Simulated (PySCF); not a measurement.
Predicted microwave data (PBE0/pcSseg-1 in PySCF (dipole) on a GFN2-xTB geometry, gas phase) for one isomer of C7H14N2:

```
Rotational constants : A = 1785, B = 1327, C = 877.0 MHz
Dipole components    : |μa| = 1.41 D, |μb| = 1.23 D, |μc| = 1.12 D
Inertial defect      : -87.66 u·Å²
κ                    : -0.01
```

Question: Which candidate fits, each taken in the one conformer that was computed?
A. `[CH2:1]=[CH:2]/[C:3]([CH2:4][CH:5]([CH3:6])[CH3:7])=[N:8]/[NH2:9]` with C1–C2–C3–C4 1°, C2–C3–C4–C5 -104°, C3–C4–C5–C6 69°, C3–N8–N9–H 160° and 22°
B. `[CH2:1]=[CH:2][N:3]([CH:4]1[CH2:5][CH2:6]1)[N:7]([CH3:8])[CH3:9]` with C1–C2–N3–C4 -13°, C2–N3–C4–C5 90°, C2–N3–N7–C8 -71°
C. `[CH2:1]=[CH:2][N:3]1[NH:4][CH2:5][CH2:6][C@@H:7]1[CH2:8][CH3:9]` with C1–C2–N3–N4 19°, C6–C7–C8–C9 177°, C2–N3–N4–C5 105°, N3–N4–C5–C6 37°, N4–C5–C6–C7 -26°, C5–C6–C7–C8 126°
D. `[CH3:1]/[CH:2]=[N:3]\[N:4]=[C:5](/[CH3:6])[CH:7]([CH3:8])[CH3:9]` with C2–N3–N4–C5 99°, N4–C5–C7–C8 31°
E. `[CH3:1][CH2:2][C@@H:3]1[CH:4]=[N:5][N:6]([CH2:7][CH3:8])[CH2:9]1` with C1–C2–C3–C4 -70°, N5–N6–C7–C8 -150°, C2–C3–C4–N5 -113°, C4–N5–N6–C7 -152°, N5–N6–C9–C3 13°, C2–C3–C9–N6 108°

Answer: A. It is C=C/C(CC(C)C)=N/N, an asymmetric top, point group C1. The candidates at the same level (rigid rotor, commonest isotopes):

```
             SMILES  A (MHz)  B (MHz)  C (MHz)  μa (D)  μb (D)  μc (D)  Δ (u·Å²)  point group                        rotor
CC[C@@H]1C=NN(CC)C1     4126    868.2    779.2    0.56    1.68    1.08    -55.97           C1  near-prolate asymmetric top
  C=C/C(CC(C)C)=N/N     1785     1327    877.0    1.41    1.23    1.12    -87.66           C1               asymmetric top
   C=CN(C1CC1)N(C)C     1965     1469     1052    1.07    0.77    0.18   -120.70           C1               asymmetric top
  C=CN1NCC[C@@H]1CC     2072     1485    988.7    1.86    1.89    0.47    -72.99           C1               asymmetric top
 C/C=N\N=C(/C)C(C)C     2828    912.5    834.4    0.26    0.60    2.06   -126.84           C1  near-prolate asymmetric top
```

`C/C=N\N=C(/C)C(C)C` has A 58 % too high; `CC[C@@H]1C=NN(CC)C1` has A 131 % too high; `C=CN(C1CC1)N(C)C` has C 20 % too high; `C=CN1NCC[C@@H]1CC` has A 16 % too high. No structure here is proved a minimum.

Run times: 5 timed runs behind this (PBE0/pcSseg-1 NMR shielding; inputs of 23 atoms) needed 39 s to 3.1 min of wall time each (median 2.2 min), on one thread of Arm Neoverse V2 (where recorded). Some hosts were shared, so the times are rough.
